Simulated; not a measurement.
Question: These are the eigenvalues of the occupied orbitals of an atom or ion with whole-number occupations (eV). All-electron calculation, Dirac Kohn-Sham, BLYP, spin-unpolarised, spherical densities, finite nucleus; Fermi nuclear charge, rms radius of each element as measured or else 0.836 A^(1/3) + 0.57 fm. Program: a radial shooting solver on a logarithmic mesh with Libxc functionals.

orbital  eigenvalue
1s1/2     -125114.2
2s1/2     -23677.86
2p1/2     -22888.22
2p3/2     -18393.09
3s1/2     -6058.007
3p1/2     -5691.467
3p3/2     -4647.074
3d3/2     -4061.771
3d5/2     -3853.692
4s1/2     -1591.189
4p1/2     -1423.041
4p3/2     -1146.320
4d3/2     -877.5777
4d5/2     -827.2171
4f5/2     -473.4543
4f7/2     -459.9689
5s1/2     -378.1055
5p1/2     -310.9489
5p3/2     -242.7959
5d3/2     -143.9501
5d5/2     -133.7832
6s1/2      -76.7543
6p1/2      -56.8647
6p3/2      -45.5372
5f5/2      -29.4641

Which element is it, and in what charge state? The configuration may be excited. Open shells, if any, fill j = l - 1/2 first.

Answer: Z = 95, americium, charge +3: Am3+ in [Rn] 5f6. The list shows which subshells hold electrons but not how many an open one holds; the 1s level, -4597.9 hartree, gives Z - s = 95.9 by -(Z - s)^2/2, which with screening and relativity narrows Z to a few neighbours, and the depths of the outer levels then fix element, charge and occupations together.

Time and hardware: the calculation behind this took 0.27 s of wall time on one thread of Arm Neoverse N1. The host was shared with other jobs, which can slow a run.
